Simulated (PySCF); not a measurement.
Point-charge models of `N#CC#CC(F)(F)Cl` against its computed dipole.

Coordinates (GFN2-xTB, Å) and charges (e) from the PBE0/pcSseg-1 density (PySCF):

| atom | x | y | z | Mulliken | IAO | Hirshfeld | ESP-fitted |
| --- | --- | --- | --- | --- | --- | --- | --- |
| N1 | 3.636 | 0.319 | 0.655 | -0.1889 | -0.1625 | -0.1487 | -0.4224 |
| C2 | 2.515 | 0.203 | 0.441 | -0.0364 | +0.1467 | +0.1043 | +0.5962 |
| C3 | 1.180 | 0.065 | 0.188 | +0.2096 | -0.0054 | +0.0177 | -0.3613 |
| C4 | 0.001 | -0.058 | -0.038 | +0.1012 | -0.0081 | -0.0188 | +0.2788 |
| C5 | -1.419 | -0.181 | -0.286 | +0.4178 | +0.5668 | +0.2243 | -0.0054 |
| F6 | -1.881 | -1.406 | 0.011 | -0.2306 | -0.2484 | -0.0715 | -0.0383 |
| F7 | -1.729 | 0.040 | -1.574 | -0.2306 | -0.2483 | -0.0715 | -0.0399 |
| Cl8 | -2.293 | 1.028 | 0.733 | -0.0421 | -0.0408 | -0.0356 | -0.0078 |

**Question.** What dipole does each set of charges give (1 e·Å = 4.803 D), and what does the density give?

**Answer.** The full density gives (-1.46, 0.00, -0.14) D, 1.47 D in size; dipole vectors point from the negative to the positive end.

| scheme | μx | μy | μz | size (D) | share of the full size (%) | angle to the full dipole (°) |
| --- | --- | --- | --- | --- | --- | --- |
| Mulliken | -0.94 | 0.66 | 0.51 | 1.25 | 85 | 45 |
| IAO | -0.21 | 0.83 | 0.74 | 1.13 | 77 | 83 |
| Hirshfeld | -1.13 | -0.02 | -0.12 | 1.14 | 78 | 1 |
| ESP-fitted | -1.42 | -0.04 | -0.16 | 1.43 | 97 | 2 |

**Question.** Which set comes closest?

**Answer.** Length of the difference vector: ESP-fitted 0.06 D, Hirshfeld 0.33 D, Mulliken 1.06 D, IAO 1.75 D. Closest: ESP-fitted. ESP charges are fitted to the potential around the molecule, whose slowest-falling term is the dipole's. 

**Question.** What is left for the Hirshfeld atoms' own dipoles?

**Answer.** The Hirshfeld atoms' densities add up to the full density, so μ = Σ q r + Σ (atomic dipoles). The atomic dipoles sum to (-1.46, 0.00, -0.14) − (-1.13, -0.02, -0.12) = (-0.33, 0.02, -0.02) D, 0.33 D in size.

**Question.** With the origin at the mean of the coordinates, (0.001, 0.001, 0.016) Å, which are the largest single terms, by size, of the ESP-fitted dipole along the direction of the full one?

**Answer.** N1 +7.47, C2 -7.28, C3 +2.06, F7 -0.36, F6 -0.34 D; all 8 atoms together +1.43 D. The single terms depend on the origin, their sum doesn't.

**Question.** Give the size of the full dipole in other units.

**Answer.** 1.47 D = 0.578 au = 0.306 e·Å = 4.90 × 10⁻³⁰ C·m.

Geometry: GFN2-xTB; no solvent, vibrations or thermal averaging.

These values come from a run that also computed NMR shieldings. Hardware: an AMD EPYC 9R14 with one thread, on a shared host. Cost: 8.5 s of wall time, 0.69 GiB resident at most.
